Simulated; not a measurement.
Values are calculated unless marked as measured or tabulated.
All-electron atom: Lr9+ in [Hg] 5f(5/2: 6, 7/2: 3) 6p(1/2: 2, 3/2: 3) (not the ground configuration). Level of theory: Dirac Kohn-Sham, BLYP, spin-unpolarised, spherical densities, finite nucleus; Fermi nuclear charge, rms radius 5.95 fm (estimated from 0.836 A^(1/3) + 0.57 fm) (a radial shooting solver on a logarithmic mesh with Libxc functionals).

X-ray form factor f0, the Fourier transform of the density (f0(0) = 94):

sin(theta)/lambda (1/angstrom)  f0 (electrons)
0.05                                    93.428
0.1                                     91.766
0.15                                    89.162
0.2                                     85.831
0.25                                    82.022
0.3                                     77.973
0.4                                     69.926
0.5                                     62.717
0.6                                     56.643
0.8                                     47.377
1                                       40.637
1.25                                    34.269
1.5                                     29.230
2                                       21.524

Time and hardware: the calculation behind this took 0.24 s of wall time on one thread (processor not recorded).
